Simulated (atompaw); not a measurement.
# Varying the PAW (atompaw) potential for In (Z = 49)

Base potential:

```json
{
 "Element": "In",
 "Generator": "atompaw 4.2.0.5",
 "Type": "PAW",
 "Functional": "LDA (PW92)",
 "Relativity": "scalar-relativistic",
 "Frozen core": "[Ar] 3d10",
 "Valence charge": "21",
 "Reference configuration": "4s2 4p6 4d10 5s2 5p1",
 "Partial waves": "4s (bound); 5s (bound); 4p (bound); 5p (bound); 4d (bound); 4d channel at -0.95 Ry",
 "Local potential": "bessel scheme, radius 1.05 bohr",
 "Core correction": "smooth core density matched at 1.15 bohr",
 "Augmentation charge": "gaussian compensation charge, radius 1.45 bohr; PAW radius 1.60 bohr; waves and projectors: bloechl"
}
```

All-electron outer shells of the reference configuration (LDA (PW92), scalar-relativistic, ld1.x):

```json
{"shell": "3p", "level (eV)": "-648.73", "outermost node (bohr)": "0.14", "outermost maximum (bohr)": "0.31"}
{"shell": "3d", "level (eV)": "-433.01", "outermost node (bohr)": "–", "outermost maximum (bohr)": "0.26"}
{"shell": "4s", "level (eV)": "-119.47", "outermost node (bohr)": "0.41", "outermost maximum (bohr)": "0.77"}
{"shell": "4p", "level (eV)": "-78.05", "outermost node (bohr)": "0.42", "outermost maximum (bohr)": "0.82"}
{"shell": "4d", "level (eV)": "-18.72", "outermost node (bohr)": "0.40", "outermost maximum (bohr)": "0.94"}
{"shell": "5s", "level (eV)": "-8.48", "outermost node (bohr)": "1.02", "outermost maximum (bohr)": "2.13"}
{"shell": "5p", "level (eV)": "-2.70", "outermost node (bohr)": "1.14", "outermost maximum (bohr)": "2.85"}
```

Cutoffs, loose and tight: the cutoffs (Ry, on a coarse ladder) from which the occupation-weighted sum of valence levels, in a spherical-Bessel basis at the reference potential, stays within 10 and 1 mRy of its value at 400 Ry. They see the waves, projectors and local potential, not the compensation charge or the core. A dash means not determined.

```tsv
change	outcome	cutoff, loose	cutoff, tight	bound ghosts
base	generated	70 Ry	80 Ry	none
wave 4d channel at -0.95 Ry becomes 4d channel at -1.22 Ry	failed: atompaw: The overlap operator has at least one negative eigenvalue!	–	–	–
wave 4d channel at -0.95 Ry becomes 4d channel at -1.15 Ry	failed: atompaw: The overlap operator has at least one negative eigenvalue!	–	–	–
wave 4d channel at -0.95 Ry becomes 4d channel at -0.84 Ry	generated	70 Ry	80 Ry	none
wave 4d channel at -0.95 Ry becomes 4d channel at -0.31 Ry	generated	70 Ry	80 Ry	none
wave 4d channel at -0.95 Ry becomes 4d channel at 0.72 Ry	failed: atompaw: terminating projector 1000	–	–	–
wave 4d channel at -0.95 Ry becomes 4d channel at 2.36 Ry	generated	70 Ry	90 Ry	none
wave 4d channel at -0.95 Ry becomes 4d channel at 7.76 Ry	generated	70 Ry	90 Ry	none
```

Timing: 8 timed runs behind this (3 unconverged or failed) lasted 2.2 to 2.7 s of wall time each (median 2.6 s), on one thread (processor not recorded).
